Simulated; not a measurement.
A set of 12 reactions (substitution), with CCSD(T)/CBS values in kJ/mol:

```json
{"reaction": "`BOC(C)F` + HI → `CC(F)I` + `BO`", "ΔE": "-2.2"}
{"reaction": "`O=CBCl` + `[GeH3][SeH]` → `O=C[Se][GeH3]` + `BCl`", "ΔE": "-19.9"}
{"reaction": "`C=C(N)S[SiH3]` + HCl → `C=C(Cl)S[SiH3]` + NH₃", "ΔE": "20.8"}
{"reaction": "`CSSCF` + `CB(O)O` → `CB(O)OCF` + `CSS`", "ΔE": "14.8"}
{"reaction": "`C/N=C(/O)F` + `[SH][GeH2][Cl]` → `C[S][GeH2][Cl]` + `N=C(O)F`", "ΔE": "-21.6"}
{"reaction": "`CCCC(CC)CC` + `BN=CO` → `B/N=C\\OCC` + `CCC(C)CC`", "ΔE": "44.7"}
{"reaction": "`[OH][In]([F])[CH2]F` + `BNC` → `BN(C)CF` + `[OH][InH][F]`", "ΔE": "-6.5"}
{"reaction": "`[CH3][GeH2][CH]=[Se]` + H₂S → `SC=[Se]` + `[CH3][GeH3]`", "ΔE": "3.9"}
{"reaction": "`C/C(F)=C(\\F)C(F)(F)F` + `C=CCS` → `C=CCSC(F)(F)F` + `C/C(F)=C\\F`", "ΔE": "3.2"}
{"reaction": "`CC(=O)CC(=O)C(C)C` + HI → `CC(C)I` + `CC(=O)CC=O`", "ΔE": "27.0"}
{"reaction": "`OCO` + `N[SiH2]F` → `OCN[SiH2]F` + H₂O", "ΔE": "-6.0"}
{"reaction": "`C#CCOC=C` + `C[SiH2]SS` → `C#CSS[SiH2]C` + `C=COC`", "ΔE": "5.9"}
```

Calculated with an electronic-structure code (gas phase, PBE0-D4/def2-TZVP geometries, no zero-point term in ΔE). CBS: MP2 limit from def2 TZ/QZ plus the TZ coupled-cluster correction, frozen cores. This one scheme is used for every species. Double bonds are as drawn, so ΔE can hold a change between cis and trans. Functionals use def2-TZVPP. B3LYP here is the variant with VWN-RPA as its local correlation; programs differ in this. Elements past krypton have def2 core potentials. For Ge, I, In, Se outer-core shells are correlated without core-valence functions, which leaves a few kJ/mol of doubt a bond. Scalar relativity is left out up to krypton. Each species was taken in one conformer, which may not be the lowest.

Give the mean, mean absolute and largest difference (level minus CCSD(T)/CBS, kJ/mol) for: PBE-D4, PBE0-D4, B3LYP-D4, ωB97X-V, ωB97M-V, PBE, r2SCAN, HF/def2-TZVPP, SCS-MP2/def2-TZVPP, CCSD(T)/def2-TZVPP, MP2/def2-QZVPP, SCS-MP2/def2-QZVPP, MP2/CBS(def2), CCSD/CBS(def2). (An estimate is asked.)

The calculation gave: 
| level | mean | mean absolute | largest |
| --- | --- | --- | --- |
| PBE-D4 | -3.1 | 6.6 | -25.2 |
| PBE0-D4 | -0.5 | 4.5 | -18.0 |
| B3LYP-D4 | -1.6 | 5.2 | -16.4 |
| ωB97X-V | 1.6 | 5.8 | 12.3 |
| ωB97M-V | 1.5 | 4.3 | 9.8 |
| PBE | -2.8 | 7.4 | -27.8 |
| r2SCAN | -2.3 | 6.6 | -24.6 |
| HF/def2-TZVPP | 4.4 | 12.7 | 26.4 |
| SCS-MP2/def2-TZVPP | -0.1 | 2.4 | -3.9 |
| CCSD(T)/def2-TZVPP | 1.9 | 3.7 | 8.2 |
| MP2/def2-QZVPP | -1.9 | 3.5 | -7.3 |
| SCS-MP2/def2-QZVPP | -1.0 | 1.6 | -4.3 |
| MP2/CBS(def2) | -2.7 | 5.0 | -9.9 |
| CCSD/CBS(def2) | 1.6 | 2.3 | 5.6 |

The largest T1 diagnostic in the set is 0.017, for `[OH][InH][F]` (customary mark 0.02).

CCSD(T)/CBS is a level of theory with its own doubt, and the functionals carry their triple-zeta basis error, so these figures describe this set and don't rank the functionals.

Wall-clock times of runs on species here (2 to 26 atoms): PBE-D4/def2-TZVPP single point (47 runs), 0.2 to 8 s each on 2 to 6 threads, plus one NVIDIA H100 GPU for 6 of the runs; wB97X-V/def2-TZVPP single point (47 runs), 0.45 to 15 s each on 2 to 6 threads, plus one NVIDIA H100 GPU for 6 of the runs; MP2/def2-QZVPP single point (37 runs), 4.6 to 41 s each on 2 to 6 threads, plus one NVIDIA H100 GPU for 6 of the runs; PBE0-D4/def2-TZVP vibrational analysis (32 runs), 0.8 s to 4.8 min each on 2 to 4 threads, plus one NVIDIA H100 GPU for one of the runs. They ran on various AMD EPYC, Arm Neoverse and Intel Xeon processors (where recorded). Some hosts and some GPUs were shared with other jobs. The program was a development build.
